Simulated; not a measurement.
Kr+, configuration [Ar] 3d10 4s2 4p4 5s1 (not the ground configuration).

Calculated with a radial shooting solver on a logarithmic mesh with Libxc functionals: Dirac Kohn-Sham, PBE, spin-unpolarised, spherical densities, finite nucleus; open shells fill j = l - 1/2 first; Fermi nuclear charge, rms radius 4.1884 fm.

Energy parts (Ry):
total: -5578.79888
kinetic: 5729.15307
electron-nucleus: -13435.79563
Hartree: 2319.76896
exchange-correlation: -191.92529

Orbitals (lengths in bohr, moments of r in powers of bohr):
orbital,occ.,eigenvalue (Ry),<r^4>
1s1/2,2,-1041.608,0.00001386
2s1/2,2,-138.3172,0.002721
2p1/2,2,-125.1279,0.001862
2p3/2,4,-121.1711,0.002023
3s1/2,2,-20.73079,0.1651
3p1/2,2,-16.07261,0.1866
3p3/2,4,-15.49038,0.2013
3d3/2,4,-7.37320,0.2995
3d5/2,6,-7.27727,0.3077
4s1/2,2,-2.87018,10.37
4p1/2,2,-1.80896,19.81
4p3/2,2,-1.75118,21.35
5s1/2,1,-0.57134,582.3

The highest occupied level is 5s1/2 at -7.773 eV. The density falls to 0.001 e/bohr^3 at r = 4.62 bohr. Summed over all electrons, <r^2> = 45.87 bohr^2, which gives a Langevin (diamagnetic) susceptibility term of -36.3 x 10^-6 cm^3/mol. The electron density at the nucleus is 4.943e+04 e/bohr^3.

Cost: the calculation behind this took 0.13 s of wall time on one thread (processor not recorded).
